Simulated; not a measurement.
All-electron atom: B2+ in [He] 2s1.

Method: non-relativistic Kohn-Sham, LDA (Slater exchange, Perdew-Wang correlation), spin-polarised, spherical densities, point nucleus; open shells are filled with parallel spins first; computed with a radial shooting solver on a logarithmic mesh with Libxc functionals.

Energy parts (hartree):
total: -23.13503
kinetic: 23.00892
electron-nucleus: -50.72267
Hartree: 7.53842
exchange-correlation: -2.95970

Orbitals (lengths in bohr, moments of r in powers of bohr; <r^-3> diverges for s and p1/2):
orbital,occ.,eigenvalue (hartree),<1/r>,<r>,<r^2>,<r^-3>
1s up,1,-7.69059,4.628,0.3309,0.1486,-
1s down,1,-7.66136,4.629,0.3305,0.1479,-
2s up,1,-1.18919,0.8869,1.630,3.111,-
2s down,0,-1.05682,0.8645,1.679,3.330,-

The highest occupied level is 2s up at -32.360 eV. For comparison, the ionisation energy in NIST's Atomic Spectra Database is 37.931 eV (measured). In exact Kohn-Sham theory the highest level is minus the ionisation energy, but local and semilocal functionals leave it too shallow, through self-interaction and a potential that decays too fast; potentials with the right tail come closer. The density falls to 0.001 e/bohr^3 at r = 2.86 bohr. The spin density at the nucleus is 2.468 e/bohr^3 (1s 0.029, 2s 2.440), a Fermi contact field of 129 T. The electron density at the nucleus is 70.51 e/bohr^3. Virial ratio -V/T = 2.00548. Summed over all electrons, <r^2> = 3.407 bohr^2, which gives a Langevin (diamagnetic) susceptibility term of -2.7 x 10^-6 cm^3/mol. Spin moment in Bohr magnetons: 1.

The calculation behind this took 0.07 s on one thread (processor not recorded).
